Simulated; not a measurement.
Relaxation of SiH2Me(NHtBu) (C5H15NSi) with RKS r2SCAN-D4/def2-SVP.

```sh
$ dft run in.yaml --threads 2 --pin off --events-out ev --progress --plain --max-ram 20480MiB --backend cuda --devices 0, --max-vram 18GiB
```

```yaml
crystal:
  periodic: [false, false, false]
  atoms:
    - {symbol: Si, position_ang: [0.213440, 1.759320, 0.547210]}
    - {symbol: H, position_ang: [-0.402530, 1.789990, 1.880200]}
    - {symbol: H, position_ang: [1.677600, 1.855130, 0.718770]}
    - {symbol: C, position_ang: [-0.375510, 3.238010, -0.477320]}
    - {symbol: H, position_ang: [-0.137100, 4.163040, 0.035860]}
    - {symbol: H, position_ang: [-1.449360, 3.215730, -0.631590]}
    - {symbol: H, position_ang: [0.100130, 3.274380, -1.452420]}
    - {symbol: N, position_ang: [-0.329700, 0.371940, -0.300890]}
    - {symbol: C, position_ang: [-0.011530, -1.016880, -0.027070]}
    - {symbol: C, position_ang: [0.103680, -1.229620, 1.479320]}
    - {symbol: C, position_ang: [-1.147530, -1.886250, -0.580060]}
    - {symbol: C, position_ang: [1.310710, -1.405150, -0.704040]}
    - {symbol: H, position_ang: [-0.565880, 0.497860, -1.274640]}
    - {symbol: H, position_ang: [0.270110, -2.281410, 1.697750]}
    - {symbol: H, position_ang: [0.931930, -0.653360, 1.880410]}
    - {symbol: H, position_ang: [-0.809600, -0.907510, 1.970650]}
    - {symbol: H, position_ang: [-2.090380, -1.598140, -0.121770]}
    - {symbol: H, position_ang: [-0.962650, -2.936650, -0.370420]}
    - {symbol: H, position_ang: [-1.234760, -1.760700, -1.657700]}
    - {symbol: H, position_ang: [2.114050, -0.776380, -0.328490]}
    - {symbol: H, position_ang: [1.240250, -1.268140, -1.781310]}
    - {symbol: H, position_ang: [1.554620, -2.445200, -0.502460]}
basis:
  gaussian: {orbitals: def2-SVP}
hamiltonian: {xc: r2scan, dispersion: d4}
scf: {lower_state_search: "off"}
output: {orbitals: {seedname: orbitals}}
relax: {f_tol: 0.02, max_steps: 100}
```

Run time 8 s (2 threads of AMD EPYC 7R13 on a shared host and a share (18 GiB) of an NVIDIA H100 80GB HBM3), peak host memory 0.84 GiB.

Positions (Å) and forces (eV/Å) at steps 1, 2, 3, 4, 5, 6 of 6:

```xyz
22
step=1 energy=-14786.0117 eV
Si    0.213    1.759    0.547   -0.418    0.729   -0.569
H    -0.403    1.790    1.880   -0.098    0.094    0.528
H     1.678    1.855    0.719    0.489    0.024    0.120
C    -0.376    3.238   -0.477    0.282   -0.536    0.502
H    -0.137    4.163    0.036    0.136    0.547    0.267
H    -1.449    3.216   -0.632   -0.578   -0.080   -0.029
H     0.100    3.274   -1.452    0.304   -0.035   -0.494
N    -0.330    0.372   -0.301   -0.193   -0.252   -0.075
C    -0.012   -1.017   -0.027   -0.006   -0.449   -0.148
C     0.104   -1.230    1.479   -0.151    0.064   -0.503
C    -1.148   -1.886   -0.580    0.374    0.245    0.293
C     1.311   -1.405   -0.704   -0.436    0.048    0.277
H    -0.566    0.498   -1.275   -0.059    0.196   -0.337
H     0.270   -2.281    1.698    0.132   -0.413    0.148
H     0.932   -0.653    1.880    0.470    0.253    0.317
H    -0.810   -0.908    1.971   -0.433    0.120    0.292
H    -2.090   -1.598   -0.122   -0.428    0.117    0.180
H    -0.963   -2.937   -0.370    0.055   -0.513    0.029
H    -1.235   -1.761   -1.658   -0.058    0.040   -0.493
H     2.114   -0.776   -0.328    0.420    0.255    0.138
H     1.240   -1.268   -1.781   -0.007    0.056   -0.480
H     1.555   -2.445   -0.502    0.204   -0.510    0.039
22
step=2 energy=-14786.1023 eV
Si    0.191    1.780    0.534   -0.013    0.397   -0.059
H    -0.394    1.830    1.903   -0.071    0.004    0.123
H     1.673    1.877    0.730    0.156   -0.014    0.008
C    -0.377    3.271   -0.468    0.071   -0.250    0.154
H    -0.130    4.209    0.046    0.038    0.102    0.074
H    -1.464    3.244   -0.619   -0.152    0.008   -0.031
H     0.107    3.294   -1.453    0.058    0.004   -0.133
N    -0.332    0.370   -0.316   -0.109   -0.172   -0.114
C    -0.011   -1.029   -0.036    0.027   -0.268    0.033
C     0.101   -1.228    1.478   -0.057    0.043   -0.154
C    -1.149   -1.905   -0.580    0.114    0.130    0.098
C     1.315   -1.432   -0.706   -0.155    0.085    0.080
H    -0.562    0.502   -1.297   -0.010    0.106   -0.095
H     0.292   -2.283    1.709    0.043   -0.111    0.047
H     0.928   -0.637    1.895    0.121    0.072    0.083
H    -0.828   -0.922    1.976   -0.109    0.024    0.081
H    -2.099   -1.620   -0.112   -0.118    0.021    0.040
H    -0.961   -2.968   -0.383    0.023   -0.129    0.004
H    -1.248   -1.774   -1.667   -0.028    0.004   -0.141
H     2.134   -0.805   -0.332    0.120    0.065    0.032
H     1.249   -1.293   -1.794    0.014    0.012   -0.143
H     1.564   -2.484   -0.510    0.038   -0.133    0.014
22
step=3 energy=-14786.1119 eV
Si    0.196    1.786    0.535    0.008    0.094    0.018
H    -0.400    1.838    1.909    0.016   -0.003   -0.017
H     1.688    1.872    0.728   -0.024    0.005    0.002
C    -0.378    3.267   -0.467    0.019   -0.034    0.013
H    -0.121    4.206    0.048   -0.005    0.003   -0.013
H    -1.471    3.245   -0.613    0.024    0.002    0.005
H     0.103    3.286   -1.459   -0.013    0.012    0.011
N    -0.332    0.370   -0.320   -0.070   -0.079   -0.039
C    -0.013   -1.034   -0.036    0.026   -0.021   -0.005
C     0.097   -1.224    1.480   -0.006   -0.010   -0.012
C    -1.152   -1.907   -0.581    0.022    0.010    0.016
C     1.315   -1.432   -0.707   -0.021   -0.012    0.016
H    -0.552    0.511   -1.304    0.019    0.038    0.015
H     0.311   -2.277    1.720   -0.001    0.016    0.000
H     0.917   -0.616    1.904   -0.014   -0.009   -0.013
H    -0.840   -0.933    1.980    0.018   -0.005   -0.011
H    -2.107   -1.629   -0.107    0.015   -0.005   -0.008
H    -0.960   -2.976   -0.396   -0.005    0.007   -0.004
H    -1.259   -1.769   -1.671    0.003   -0.001    0.016
H     2.141   -0.807   -0.329   -0.015   -0.008   -0.002
H     1.253   -1.288   -1.799   -0.002   -0.001    0.016
H     1.565   -2.489   -0.516    0.006    0.003   -0.006
22
step=4 energy=-14786.1125 eV
Si    0.193    1.789    0.535    0.019    0.020    0.007
H    -0.399    1.841    1.910    0.000   -0.002   -0.011
H     1.685    1.875    0.729   -0.008   -0.002   -0.002
C    -0.376    3.269   -0.467    0.000   -0.007    0.000
H    -0.116    4.209    0.045   -0.002   -0.005   -0.005
H    -1.469    3.251   -0.609    0.006    0.004    0.000
H     0.101    3.288   -1.460   -0.005    0.002    0.007
N    -0.337    0.370   -0.320   -0.024   -0.048    0.001
C    -0.014   -1.035   -0.037    0.006   -0.021    0.008
C     0.097   -1.225    1.479    0.001    0.007    0.000
C    -1.151   -1.909   -0.580    0.001    0.006   -0.003
C     1.313   -1.433   -0.706   -0.004    0.012   -0.001
H    -0.550    0.514   -1.305    0.013    0.021    0.004
H     0.315   -2.278    1.720   -0.002    0.009   -0.004
H     0.914   -0.615    1.902   -0.007   -0.004   -0.004
H    -0.841   -0.938    1.979    0.007   -0.002   -0.003
H    -2.105   -1.634   -0.106    0.006   -0.003   -0.004
H    -0.957   -2.979   -0.396   -0.001    0.008    0.000
H    -1.259   -1.771   -1.670   -0.001   -0.002    0.007
H     2.139   -0.809   -0.327   -0.003   -0.004   -0.003
H     1.252   -1.289   -1.798    0.002   -0.001    0.006
H     1.564   -2.491   -0.518   -0.006    0.010    0.000
22
step=5 energy=-14786.1128 eV
Si    0.192    1.787    0.535    0.011    0.023    0.025
H    -0.401    1.842    1.909    0.003   -0.004   -0.006
H     1.684    1.870    0.728   -0.008    0.000   -0.003
C    -0.374    3.268   -0.468    0.002   -0.001   -0.001
H    -0.113    4.208    0.043    0.002   -0.001   -0.001
H    -1.466    3.252   -0.611    0.000   -0.001   -0.001
H     0.103    3.286   -1.461   -0.001    0.002   -0.001
N    -0.346    0.369   -0.316   -0.003   -0.024   -0.051
C    -0.016   -1.035   -0.035   -0.016   -0.020    0.006
C     0.095   -1.226    1.480    0.006    0.008   -0.004
C    -1.151   -1.913   -0.577    0.002   -0.004   -0.007
C     1.310   -1.427   -0.708   -0.002    0.016    0.009
H    -0.526    0.516   -1.309   -0.001    0.007    0.034
H     0.314   -2.278    1.719    0.004    0.001   -0.001
H     0.911   -0.615    1.903    0.002   -0.002    0.001
H    -0.843   -0.941    1.981    0.001    0.002   -0.004
H    -2.106   -1.640   -0.102    0.002    0.000   -0.002
H    -0.954   -2.981   -0.392   -0.002    0.000   -0.002
H    -1.261   -1.777   -1.667   -0.001    0.001    0.002
H     2.135   -0.803   -0.328    0.004    0.000    0.001
H     1.247   -1.276   -1.799   -0.002   -0.003    0.000
H     1.564   -2.484   -0.527   -0.003    0.000    0.004
22
step=6 energy=-14786.1129 eV
Si    0.193    1.787    0.536   -0.001   -0.007   -0.002
H    -0.399    1.840    1.909   -0.001    0.001    0.001
H     1.684    1.870    0.728    0.003   -0.002   -0.001
C    -0.373    3.267   -0.467   -0.003    0.003   -0.001
H    -0.109    4.208    0.042    0.001   -0.001    0.001
H    -1.465    3.253   -0.608   -0.002    0.001   -0.001
H     0.102    3.284   -1.462    0.001   -0.002   -0.001
N    -0.346    0.368   -0.317   -0.004    0.001   -0.006
C    -0.018   -1.036   -0.036    0.013    0.013    0.004
C     0.096   -1.225    1.479   -0.009   -0.005    0.000
C    -1.151   -1.914   -0.579    0.003    0.000    0.003
C     1.310   -1.426   -0.706   -0.001   -0.004   -0.005
H    -0.533    0.517   -1.307    0.000    0.003    0.005
H     0.316   -2.276    1.720    0.000   -0.002    0.002
H     0.912   -0.613    1.900    0.001    0.000   -0.002
H    -0.842   -0.940    1.980   -0.001    0.000    0.003
H    -2.107   -1.642   -0.105   -0.002    0.000    0.001
H    -0.954   -2.982   -0.395    0.001    0.000    0.000
H    -1.261   -1.776   -1.669    0.001    0.001    0.000
H     2.134   -0.801   -0.326   -0.002    0.001    0.001
H     1.248   -1.279   -1.797    0.002   -0.001   -0.001
H     1.564   -2.483   -0.521    0.002   -0.001    0.000
```
